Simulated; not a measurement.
Values are calculated unless marked as measured or tabulated.
All-electron atom: Tm II in [Kr] 4d10 4f13 5s2 5p4 6s1 6p2 (not the ground configuration). Level of theory: Dirac Kohn-Sham, LDA (Slater exchange, Perdew-Wang correlation), spin-unpolarised, spherical densities, point nucleus; open shells fill j = l - 1/2 first (a radial shooting solver on a logarithmic mesh with Libxc functionals).

Normalised radial functions P(r) = r R(r) (large component), r in bohr:

| r | 5d5/2 |
|---|---|
| 0.002146 | 0.0000 |
| 0.002908 | 0.0000 |
| 0.003973 | 0.0001 |
| 0.005384 | 0.0003 |
| 0.007356 | 0.0006 |
| 0.009969 | 0.0015 |
| 0.01362 | 0.0034 |
| 0.01846 | 0.0076 |
| 0.02522 | 0.0164 |
| 0.03417 | 0.0332 |
| 0.04669 | 0.0636 |
| 0.06327 | 0.1091 |
| 0.08644 | 0.1660 |
| 0.1172 | 0.2054 |
| 0.16 | 0.1802 |
| 0.2169 | 0.0502 |
| 0.2963 | -0.1613 |
| 0.4016 | -0.3097 |
| 0.5487 | -0.2465 |
| 0.7436 | 0.0392 |
| 1.016 | 0.4150 |
| 1.377 | 0.6783 |
| 1.881 | 0.7278 |
| 2.549 | 0.5780 |
| 3.482 | 0.3375 |
| 4.72 | 0.1390 |
| 6.448 | 0.0340 |
| 8.738 | 0.0045 |
| 11.94 | 0.0002 |

5d5/2 (empty): eigenvalue -13.701 eV, 2 radial nodes at r = 0.235, 0.719 bohr, <r> = 2.15 bohr, 90 % of the charge inside 3.32 bohr.

The run behind this took 0.35 s of wall time on one thread (processor not recorded).
